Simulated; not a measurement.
Calculated with an electronic-structure code (gas phase, PBE0-D4/def2-TZVP geometries, no zero-point term in ΔE). CCSD(T)/CBS adds triple-zeta CCSD(T) − MP2 to the extrapolated MP2 energy (def2 sets, frozen cores). This one scheme is used for every species. DFT in def2-TZVPP. For Ge outer-core shells are correlated without core-valence functions, which leaves a few kJ/mol of doubt a bond. Scalar relativity is left out up to krypton. One conformer a species, not always the lowest.

`[OH][GeH2][CH2]Cl` + NH₃ → `[NH2][GeH2][CH2]Cl` + H₂O  (ligand exchange at a Ge–O bond)

(1) Is it downhill or uphill in electronic energy at CCSD(T)/CBS, and by how much? (An estimate is asked.)

(2) What do these levels give: PBE-D4, ωB97X-V, PBE, r2SCAN, HF/def2-TZVPP, CCSD(T)/def2-TZVPP? (Best estimate.)

Largest T1 diagnostic among the species: 0.011.

Answers

(1) Computed: Uphill: ΔE = +5.3 kcal/mol.

(2) The calculation gave: PBE-D4 5.9, ωB97X-V 6.4, PBE 6.3, r2SCAN 6.8, HF/def2-TZVPP 7.3, CCSD(T)/def2-TZVPP 5.7 kcal/mol.

In def2-TZVPP, CCSD(T) changes the Hartree–Fock value by −1.6 kcal/mol (the triples alone add −0.1 kcal/mol) and MP2 changes it by −1.8 kcal/mol.

Wall-clock times of runs on species here (3 to 10 atoms): PBE-D4/def2-TZVPP single point (4 runs), 0.25 to 2.5 s each; CCSD(T)/def2-TZVPP single point (4 runs), 0.3 s to 2.6 min each. They ran on 2 to 4 threads of AMD EPYC 7R13 or Arm Neoverse V1 (where recorded). Some hosts were shared, and the program was a development build.
